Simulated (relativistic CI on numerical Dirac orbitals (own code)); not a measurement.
Energy levels of Mt15+

Computed by Dirac-Coulomb-Breit CI, KLI orbitals optimised for each configuration, model QED, unscaled Slater integrals (own radial code, finite nucleus).

CI space (outside the closed core [Xe] 4f14 5d10): 5f8 6s2 6p6, 5f9 6s2 6p5, 5f9 6s 6p6, 5f7 6s2 6p6 7s, 5f9 6p6 7s. Levels of other configurations are missing.

```
No.  Configuration  Term   J  E (cm⁻¹)   %  Lifetime (s)
 41    5f9 6s2 6p5    3F   2   62612.4  18      2.50e-03
 42   5f9(4D°) 6p5    5F   4   62664.0  31      1.32e-03
 43   5f9(6F°) 6p5    5D   3   63000.0  17      1.44e-03
 44   5f9(6F°) 6p5    7D   5   66079.4  15      7.17e-04
 45   5f9(4D°) 6p5    3F   4   67228.0  19      1.79e-03
 46   5f9(6H°) 6p5    7G   1   67228.1  23      1.41e-03
 47    5f9 6s2 6p5    3L   9   68136.1  26      3.35e-03
 48   5f9(4M°) 6p5    5N  12   68622.4  68      7.00e-02
 49   5f9(6H°) 6p5    5H   6   68763.0  33      5.75e-04
 50   5f9(6F°) 6p5    5F   2   68775.7  29      1.13e-03
 51   5f9(4H°) 6p5    5I   8   68937.7  26      1.13e-03
 52   5f9(4G°) 6p5    5G   5   69076.2  34      6.37e-04
 53   5f9(4P°) 6p5    5D   3   70166.2  20      8.79e-04
 54   5f9(6F°) 6p5    5D   4   70303.2  22      8.85e-04
 55   5f9(4K°) 6p5    3I   7   70509.9  29      1.99e-03
 56   5f9(4D°) 6p5    3F   2   71225.8  19      1.24e-03
 57    5f9 6s2 6p5    3M  10   71343.9  30      9.42e-03
 58   5f9(4K°) 6p5    3K   8   71931.2  34      8.06e-04
 59   5f9(4L°) 6p5    5M  11   73180.2  45      4.50e-02
 60   5f9(4G°) 6p5    5H   6   73551.3  18      5.49e-04
 61   5f9(4G°) 6p5    3H   4   73812.3  21      9.98e-04
 62   5f9(2H°) 6p5    3H   5   74775.5  16      6.10e-04
 63   5f9(6P°) 6p5    5P   1   75289.7  23      7.01e-04
 64   5f9(4H°) 6p5    3G   5   76320.5  20      1.93e-03
 65   5f9(4L°) 6p5    3L   9   76451.7  46      3.70e-03
 66   5f9(4P°) 6p5    5P   3   76529.0  24      8.92e-04
 67   5f9(4M°) 6p5    3M  10   76788.2  43      1.06e-02
 68   5f9(2H°) 6p5    3I   7   77260.7  23      7.81e-04
 69    5f9 6s2 6p5    5H   5   78134.6  16      6.34e-04
 70   5f9(2H°) 6p5    3H   4   78537.1  19      1.21e-03
 71    5f9 6s2 6p5    3D   2   79479.0  13      7.50e-04
 72   5f9(2K°) 6p5    3L   9   79536.9  40      9.32e-03
 73   5f9(2H°) 6p5    3I   7   79889.8  20      6.68e-04
 74   5f9(4H°) 6p5    3H   6   80194.9  20      1.33e-03
 75    5f9 6s2 6p5    3F   3   80349.4  23      1.82e-03
 76   5f9(4L°) 6p5    3K   8   81693.1  29      2.33e-03
 77   5f9(6H°) 6p5    7I   7   81904.5  27      2.72e-04
 78   5f9(2F°) 6p5    3D   1   82240.1  39      4.95e-03
 79   5f9(4D°) 6p5    5F   5   82394.5  16      1.22e-03
 80    5f9 6s2 6p5    3G   4   82869.8  20      2.14e-03
 81   5f9(2I°) 6p5    3H   4   83374.5  20      9.49e-04
 82   5f9(2H°) 6p5    3I   6   84027.8  21      1.57e-03
 83   5f9(4G°) 6p5    3G   3   84317.8  13      9.41e-04
 84    5f9 6s2 6p5    3F   2   85178.9  21      4.03e-03
 85   5f9(2K°) 6p5    3I   7   85324.0  22      1.90e-03
 86   5f9(2K°) 6p5    3K   8   85329.8  30      1.16e-02
 87   5f9(2H°) 6p5    3H   5   85503.5  20      1.10e-03
 88   5f9(2H°) 6p5    3H   6   86854.1  22      8.14e-04
 89    5f9 6s2 6p5    5F   4   87048.5  15      5.43e-04
 90   5f9(4P°) 6p5    3P   0   87986.6  48      1.41e-03
 91   5f9(4I°) 6p5    5H   3   88536.5  20      8.98e-04
 92   5f9(4F°) 6p5    5G   6   89120.6  21      3.61e-04
 93   5f9(4D°) 6p5    5D   4   89490.2  19      1.62e-03
 94   5f9(2H°) 6p5    3G   3   89591.8  14      6.71e-04
 95   5f9(2H°) 6p5    3G   3   90164.7  22      1.67e-03
 96   5f9(2K°) 6p5    3L   9   90331.7  29      3.36e-03
 97   5f9(4P°) 6p5    3D   2   90369.1  19      5.48e-04
 98   5f9(4I°) 6p5    5H   5   90799.9  17      5.77e-04
 99    5f9 6s2 6p5    5G   4   91245.4  17      5.58e-04
100   5f9(4F°) 6p5    5D   1   91697.3  18      6.94e-04
101   5f9(2H°) 6p5    3I   7   92449.7  25      9.78e-04
102   5f9(2G°) 6p5    3H   6   92665.3  17      7.56e-04
103   5f9(4G°) 6p5    3G   3   92978.6  21      1.80e-03
104   5f9(4F°) 6p5    5D   0   93461.2  66      7.08e-04
105   5f9(4I°) 6p5    5K   9   93824.4  23      5.17e-04
106    5f9 6s2 6p5    3H   6   93989.1  21      1.13e-03
107    5f9 6s2 6p5    3G   5   94063.1  20      3.99e-04
108   5f9(4G°) 6p5    5F   2   94476.9  22      1.45e-03
109   5f9(2I°) 6p5    3K   8   94781.7  42      7.21e-04
110    5f9 6s2 6p5    3H   6   94912.7  15      5.02e-04
```

Energies count from the lowest computed level; lifetimes are radiative, by E1, M1, E2, M2 decay to levels of this space only. Percentages are summed over parent terms; the parents shown are those of the largest component, closed shells are left out there.

The mean weight of the leading LS term, summed over parents, in these 70 levels is 25 %, and that of the leading jj configuration (from the same eigenvectors) 77 %, so jj coupling describes them better and the LS labels are nominal.

At this charge energies of transitions that change n are usually good to better than 1 %, and those within a shell (Δn = 0) to a few per cent. Terms inside the open d or f shell come out 10 to 20 % too wide with unscaled integrals. Levels and lines within the n = 5 or 6 shells can be off by up to 10 % or somewhat more, and those that change n by about 2 %, since core polarisation is missing. The computed lowest level isn't the tabulated ground level, which NIST ASD gives as 5f8 7F6.

LS names give the leading component of a level, which can be under half, so a name can repeat, a term be missing and a line seem to break the LS rules.

Timing: the calculation behind this took 2.1 s of wall time on one thread (processor not recorded).
